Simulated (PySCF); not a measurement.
How methods differ on the excitation energy of Po

Po [Xe] 4f14 5d10 6s2 6p4 (3P) → Po [Xe] 4f14 5d10 6s1 6p5 (3P), as a difference of total energies. All numbers are calculated (PySCF 2.14, a scalar-relativistic core potential, in aug-cc-pVTZ-PP with ECP60MDF (6s5p4d2f, 55 functions)). Correlated levels: valence: 5s2 5p6 5d10 frozen. The calculations carry no spin-orbit coupling.

```csv
method,excitation energy (eV)
UHF,11.923
MP2 (valence),11.149
SCS-MP2 (valence),11.030
CCSD (valence),9.049
CCSD(T) (valence),4.221
```

Q: How much does correlation contribute at CCSD(T) (valence)?

A: 4.221 − (11.923) = -7.702 eV, measured against UHF.

Spin-orbit coupling is strong in these open shells (close to jj coupling). The scalar numbers leave it out and a first-order estimate fails, so it can dominate the gap to the real levels.

The upper state lies above the first ionisation limit, where it may autoionise and the basis confines it.

The coupled-cluster amplitudes are large for the upper state (T1 above 0.03 or a double amplitude above 0.15), so a single reference is strained.
